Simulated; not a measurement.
Md9+, 92 electrons, occupied as [Rn] 5f6 (the NIST ground configuration). Calculated with a radial shooting solver on a logarithmic mesh with Libxc functionals: non-relativistic Kohn-Sham, TPSS, spin-polarised, spherical densities, point nucleus; open shells are filled with parallel spins first (spin-orbit coupling, left out, can overturn this in heavy ions); meta-GGA in the generalised Kohn-Sham scheme; relativity is left out, which matters for an element this heavy.

Normalised radial functions P(r) = r R(r), r in bohr:

```
   r/bohr * 5f down (the largest magnitude, 1.18, reaches the edge; | marks zero)
0.0004969                             *
0.0006627                             *
0.0008839                             *
 0.001179                             *
 0.001572                             *
 0.002097                             *
 0.002797                             *
 0.003731                             *
 0.004936                             *
 0.006584                             *
 0.008781                             *
  0.01171                             *
  0.01562                             *
  0.02083                             *
  0.02779                             *
  0.03706                             |*
  0.04943                             |*
  0.06593                             |  *
  0.08794                             |     *
   0.1173                             |         *
   0.1564                             |             *
   0.2086                             |              *
   0.2783                             |         *
   0.3712                           * |
   0.4911            *                |
    0.655  *                          |
   0.8736   *                         |
    1.165           *                 |
    1.554                     *       |
    2.073                          *  |
    2.765                             *
    3.687                             *
```

5f down (empty): eigenvalue -165.10 eV, 1 radial node at r = 0.354 bohr, <r> = 0.846 bohr, 90 % of the charge inside 1.27 bohr.

Time and hardware: the calculation behind this took 0.26 s of wall time on one thread (processor not recorded).
